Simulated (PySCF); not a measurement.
**Substituent chemical shifts**

Parent skeleton `[CH:1]#[C:2][CH2:3][SiH:4]([CH3:5])[C:6]#[N:7]`; one hydrogen on atom 4 is replaced by X. Hydrogens on one atom are averaged.

No solvent, non-relativistic, averaged over atoms made equivalent by symmetry, fast rotation or ring inversion, one conformer. σ from GIAO-PBE0/pcSseg-1; structure optimised with GFN2-xTB; PySCF 2.14.

Scale: ¹³C (186.93 ppm), ²⁹Si (349.16 ppm), ¹H (31.72 ppm) against TMS; ¹⁵N (267.73 ppm) vs NH3 (reference shieldings calculated alike).

Question: Order these by the shift of Si4, most shielded first.
A. X = CHF2
B. X = iPr
C. X = NHCHO
D. X = vinyl
E. X = NH2
F. X = COOH

Answer: F (-38.9 ppm), D (-36.7 ppm), E (-30.0 ppm), A (-28.4 ppm), C (-22.6 ppm), B (-12.9 ppm).

Question: Order these by the shift of C3, most shielded first.
A. X = COOH
B. X = OSiH3
C. X = NH2

Answer: A (5.3 ppm), C (7.5 ppm), B (9.9 ppm).

Question: Order these by the shift of N7, most shielded first.
A. X = CHF2
B. X = iPr
C. X = vinyl
D. X = COOH
E. X = NH2

Answer: E (352.8 ppm), C (360.3 ppm), B (361.9 ppm), D (364.8 ppm), A (366.5 ppm).

Experimental scales use liquid or dissolved standards, which lie at an offset from isolated NH3 (liquid NH3: subtract about 20 ppm). Unscaled 15N shifts of sp2 nitrogen come out 20 to 40 ppm too high even then.

Run times: 8 timed runs behind this (PBE0/pcSseg-1 NMR shielding; inputs of 16 to 23 atoms) needed 50 s to 1.9 min of wall time each (median 77 s), on one thread of Arm Neoverse N1. The hosts were shared with other jobs.
